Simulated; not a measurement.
Reaction (cleavage of the B–B bond): `FB(F)B(F)F` + `C[SeH]` → `C[Se]B(F)F` + `FBF`

Program: an electronic-structure code. Geometries: PBE0-D4/def2-TZVP. ΔE: electronic, gas phase. CCSD(T)/CBS adds triple-zeta CCSD(T) − MP2 to the extrapolated MP2 energy (def2 sets, frozen cores). This one scheme is used for every species. For Se outer-core shells are correlated without core-valence functions, which leaves a few kJ/mol of doubt a bond. Scalar relativity is left out up to krypton. Each species was taken in one conformer, which may not be the lowest.

| species | CCSD(T)/CBS(def2) energy (Eh) |
| --- | --- |
| `FB(F)B(F)F` | -448.99193 |
| `C[SeH]` | -2441.15625 |
| `C[Se]B(F)F` | -2665.08866 |
| `FBF` | -225.09427 |

(1) Work out ΔE.

Largest T1 diagnostic among the species: 0.014.

Answers

(1) ΔE = (-2665.08866) + (-225.09427) − (-448.99193) − (-2441.15625) = -0.03475 Eh = -91.2 kJ/mol.

Leaving LDA and LC-ωPBE aside and taking each functional with its dispersion term where it has one, the values, not all of them listed here, spread over 9.4 kJ/mol, from r2SCAN0-D4 to CAM-B3LYP-D4. LDA lies −3.4 kJ/mol from PBE without D4. From BLYP to BHLYP (50 % exact exchange), in def2-TZVPP and without D4, ΔE moves by −4.7 kJ/mol. In def2-TZVPP, CCSD(T) changes the Hartree–Fock value by −3.7 kJ/mol (the triples alone add −1.8 kJ/mol) and MP2 changes it by −13.5 kJ/mol.

Wall-clock times of runs on species here (4 to 8 atoms): PBE0-D4/def2-TZVPP single point (4 runs), 0.6 to 2.3 s each; PBE0-D4/def2-TZVP vibrational analysis (4 runs), 14 s to 1.8 min each. They ran on 2 to 4 threads of Arm Neoverse V1 (where recorded). Some hosts were shared, so the times are rough. The program was a development build.
